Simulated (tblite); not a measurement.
C3H11OSi2 (doublet state).
Numbering: `[CH3:1][SiH2:2][CH2:3][C:4]([OH:5])[SiH3:6]` (hydrogens: H7, H8, H9 on C1; H10, H11 on Si2; H12, H13 on C3; H14 on O5; H15, H16, H17 on Si6)

Cartesian coordinates in Å at the GFN2-xTB level; atoms count from 1:
```
atom  x, y, z in Å
C1     1.882    0.212    1.089
Si2    1.236   -1.250    0.079
C3    -0.101   -0.593   -1.152
C4    -1.272   -0.054   -0.440
O5    -2.156   -0.956    0.098
Si6   -1.582    1.719   -0.014
H7     2.311    0.977    0.446
H8     2.650   -0.098    1.791
H9     1.078    0.675    1.654
H10    2.301   -1.894   -0.699
H11    0.604   -2.260    0.942
H12   -0.393   -1.419   -1.810
H13    0.342    0.184   -1.771
H14   -1.933   -1.850   -0.190
H15   -2.968    2.076   -0.336
H16   -1.376    2.042    1.411
H17   -0.630    2.501   -0.809
```

Computed with GFN2-xTB (tblite): harmonic, unscaled wavenumbers at the GFN2-xTB geometry, gas phase. The method is semi-empirical: single wavenumbers can be off by several per cent or more. Modes of hydrogen on silicon can be 10 to 20 % off. One conformer, not necessarily the lowest. Open shells enter through the occupations alone, without spin polarisation, and single modes of such species can be off by tens of per cent.

Harmonic wavenumbers (cm⁻¹): 31.3, 63.6, 86.3, 110.4, 132.7, 174.2, 232.4, 297.6, 367.2, 376.3, 453.0, 512.3, 550.1, 572.0, 630.3, 664.8, 693.7, 747.2, 758.9, 779.9, 807.6, 818.2, 830.4, 831.3, 844.6, 1069.2, 1117.4, 1171.7, 1250.8, 1328.4, 1371.8, 1459.9, 1474.6, 1480.4, 2133.8, 2202.6, 2218.3, 2224.6, 2228.5, 2902.7, 3005.1, 3034.8, 3041.8, 3044.9, 3484.9.

A = 3013, B = 1373, C = 1096 MHz; mass 119.035 u (most abundant isotopes); point group C1, symmetry number 1; spin multiplicity 2.

What is the zero-point energy?

Half the sum of the wavenumbers: 26806 cm⁻¹ = 320.67 kJ/mol.

Entropy at 273.15 K, 1 bar (ideal gas, RRHO, classical rotation)?

Translation 166.64, rotation 118.79, vibration 127.92, spin (R ln 2) 5.76: S = 419.1 J/(mol K).

And Cp and H(273.15 K) − H(0)?

Cp = 158.63 J/(mol K), of which vibrations give 125.37 (their classical limit is 45 R = 374.2); H(273.15 K) − H(0) = 26.88 kJ/mol without the zero-point energy, 17.79 from vibrations.

Which modes carry the vibrational entropy at 273.15 K?

31.3 cm⁻¹: 23.31; 63.6 cm⁻¹: 17.45; 86.3 cm⁻¹: 14.94; 110.4 cm⁻¹: 12.94; 132.7 cm⁻¹: 11.46; 174.2 cm⁻¹: 9.32 J/(mol K); the other 39 give 38.50 together.

What must be added to the electronic energy to get the Gibbs energy at 273.15 K and 1 bar?

ZPE + [H(273.15 K) − H(0)] − T·S = 320.67 + 26.88 − 114.48 = 233.07 kJ/mol.

How do the functions run with temperature in this model?

```csv
T (K),S (J/(mol K)),Cp (J/(mol K)),H − H(0) (kJ/mol),G − H(0) (kJ/mol),ln q(vib)
150,341.7,104.7,10.64,-40.61,3.94
250,405.5,148.9,23.32,-78.05,6.88
298.15,433.4,168.7,30.97,-98.26,8.26
400,488.3,204.9,50.07,-145.24,11.12
600,581.8,256.4,96.55,-252.54,16.45
900,695.9,305.7,181.46,-444.85,23.66
```

q(vib) and H(0) count from the zero-point level.

Hindered rotation and anharmonicity are outside this model. Other conformers, if any are populated, would add a mixing term that is left out. The structure is chiral; the term R ln 2 for an equal mix with its mirror image is left out.

Cost: the GFN2-xTB harmonic vibrations run behind this (17 atoms in its input) needed 0.66 s of wall time on one thread of Arm Neoverse V1. The host was shared with other jobs.
